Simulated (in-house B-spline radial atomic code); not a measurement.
Successive ionisation energies of mendelevium; each step leads to the configuration of the next row (after the last: [Ar] 3d2). NIST's values go from ground level to ground level; the uncertainty of those that are theory runs from under 0.1 % in few-electron ions to several per cent in heavy many-electron ones. Computed with an all-electron radial atomic-structure program (B-spline basis): non-relativistic Hartree-Fock, average of the configuration, point nuclei.

This level leaves out relativity, spin-orbit splitting included, which matters for heavy ions.

```
  ion      configuration  ionisation energy (eV)  tabulated value (eV)    tabulated kind  computed minus tabulated (eV)  highest orbital  largest mean radius (bohr)
Md70+  [Ar] 3d10 4s2 4p1                  5009.5                  5680  tabulated theory                           -671               4p                     0.28519
Md71+      [Ar] 3d10 4s2                  5210.4                  5930  tabulated theory                           -720               4s                     0.28439
Md72+      [Ar] 3d10 4s1                  5295.8                  6030  tabulated theory                           -734               4s                      0.2834
Md73+          [Ar] 3d10                  9468.0                  9430  tabulated theory                             38               3d                      0.1498
Md74+           [Ar] 3d9                       ?                     ?  tabulated theory                              ?                ?                           ?
Md75+           [Ar] 3d8                  9848.3                  9810  tabulated theory                             38               3d                     0.14873
Md76+           [Ar] 3d7                       ?                     ?  tabulated theory                              ?                ?                           ?
Md77+           [Ar] 3d6                 10234.4                 10220  tabulated theory                             14               3d                     0.14767
Md78+           [Ar] 3d5                       ?                     ?  tabulated theory                              ?                ?                           ?
Md79+           [Ar] 3d4                 10626.4                 10930  tabulated theory                           -304               3d                     0.14663
Md80+           [Ar] 3d3                 10824.6                 11130  tabulated theory                           -305               3d                     0.14611
```

(1) Fill in the row of Md74+.

(2) Fill in the row of Md76+.

(3) Fill in the row of Md78+.

(4) Where is the largest jump?

Results:

(1) ionisation energy (eV): 9657.4; tabulated value (eV): 9620; computed minus tabulated (eV): 37; highest orbital: 3d; largest mean radius (bohr): 0.14926.

(2) ionisation energy (eV): 10040.6; tabulated value (eV): 10020; computed minus tabulated (eV): 21; highest orbital: 3d; largest mean radius (bohr): 0.1482.

(3) ionisation energy (eV): 10429.7; tabulated value (eV): 10410; computed minus tabulated (eV): 20; highest orbital: 3d; largest mean radius (bohr): 0.14715.

(4) From Md72+ to Md73+, by a factor of 1.79 (5295.8 to 9468 eV); the highest orbital goes from 4s to 3d.

Time and hardware: 12 timed runs behind this needed 0.03 to 0.09 s of wall time each (median 0.05 s), on one thread (processor not recorded).
